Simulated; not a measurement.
Reactions of CH₄OSZn (`C[S][Zn][OH]`).

Gas-phase electronic energies from the program, PBE0-D4/def2-TZVP geometries. CBS: MP2 limit from def2 TZ/QZ plus the TZ coupled-cluster correction, frozen cores. This one scheme is used for every species. DFT in def2-TZVPP. Triplets are unrestricted, without spin–orbit coupling. Elements past krypton have def2 core potentials. For Se, Sn outer-core shells are correlated without core-valence functions, which leaves a few kJ/mol of doubt a bond. Scalar relativity is left out up to krypton. One conformer a species, not always the lowest.

| reaction | PBE0-D4 (eV) | ωB97X-V (eV) | MP2/CBS(def2) (eV) | CCSD(T)/CBS(def2) (eV) |
| --- | --- | --- | --- | --- |
| `C[S][Zn][OH]` + H₂Se → `[OH][Zn][SeH]` + CH₃SH | -0.31 | -0.31 | -0.33 | -0.33 |
| `C[S][Zn][OH]` + HCl → `C[S][Zn][Cl]` + H₂O | -1.05 | -0.99 | -1.02 | -1.02 |
| `C[S][Zn][OH]` + NH₃ → `C[S][Zn][NH2]` + H₂O | 0.23 | 0.26 | 0.22 | 0.24 |
| `C[S][Zn][OH]` + CH₃SH → `C[S][Zn][S]C` + H₂O | -0.55 | -0.43 | -0.52 | -0.50 |
| `C[S][Zn][OH]` + `CCl` → `[OH][Zn][CH2]Cl` + CH₃SH | 1.03 | 1.00 | 1.05 | 1.03 |
| `C[S][Zn][OH]` + H₂S → `C[S][Zn][SH]` + H₂O | -0.69 | -0.57 | -0.64 | -0.63 |
| `C[S][Zn][OH]` → `[CH2]` (triplet) + `[OH][Zn][SH]` | 4.23 | 4.35 | 4.39 | 4.24 |
| `C[S][Zn][OH]` + `FC(F)(F)C1=CC(C(F)(F)F)=[O+][Sn-]([Cl])[O]1` → `[OH][Zn-]1[O]C(C(F)(F)F)=CC(C(F)(F)F)=[O+]1` + `C[S][Sn][Cl]` | 0.11 | 0.18 | 0.22 | 0.12 |
| `C[S][Zn][OH]` + NH₃ → `[NH2][Zn][OH]` + CH₃SH | 0.76 | 0.69 | 0.73 | 0.73 |
| `C[S][Zn][OH]` + `NC=O` → `CNC=O` + `[OH][Zn][SH]` | -0.04 | -0.06 | -0.01 | -0.05 |

Largest T1 diagnostic: 0.017, for `[NH2][Zn][OH]`.

Wall-clock times of runs on species here (2 to 16 atoms): CCSD(T)/def2-TZVPP single point (12 runs), 0.25 s to 1.8 min each on 2 to 11 threads, plus one NVIDIA H100 GPU for 2 of the runs; PBE0-D4/def2-TZVP vibrational analysis (19 runs), 0.8 s to 2.5 min each on 2 to 11 threads, plus one NVIDIA H100 GPU for 2 of the runs. They ran on various AMD EPYC, Arm Neoverse and Intel Xeon processors (where recorded). Some hosts and some GPUs were shared, and the program was a development build.
